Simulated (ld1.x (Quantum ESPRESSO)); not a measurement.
# Ag: TM pseudisation with LDA (PZ), fully relativistic reference atom.

ld1.x (Quantum ESPRESSO) 7.5 input, shortened:

```
&input
   title='Ag', zed=47., rel=2, dft='PZ', iswitch=3,
   config='[Kr] 4d10 5s1 5p0', rel_dist='average'
 /
 &inputp
   pseudotype=2, tm=.true., lloc=2,
   nlcc=.true.
 /
3
4S  1  0   2.00   0.00  1.15  1.15  0.0
4P  2  1   6.00   0.00  0.40  0.40  0.0
4D  3  2  10.00   0.00  1.65  1.65  0.0
 &test
   configts(1)='4s2 4p6 4d10 5s1 5p0'
 /
```

Open shells are filled in proportion to 2j + 1 (rel_dist='average').

Occupied shells without a wave of their own: 5s. They enter only through the test configuration that unscreens the potential, and ld1.x also counts them in the model core charge.

Q: Is a potential produced?

A: No. ld1.x (Quantum ESPRESSO) 7.5 stopped with "run_pseudo: Errors in PS-KS equation": the pseudo-atom solver did not find the valence states with the expected number of nodes, which is the usual sign of a ghost state. The 4p radius of 0.40 bohr lies inside the outermost node of the all-electron wave at 0.44 bohr. Before that it printed "Warning: n=2, l=1 expected 0 nodes, found 1".

Run time: the run behind this lasted 1.1 s of wall time on one thread (processor not recorded).
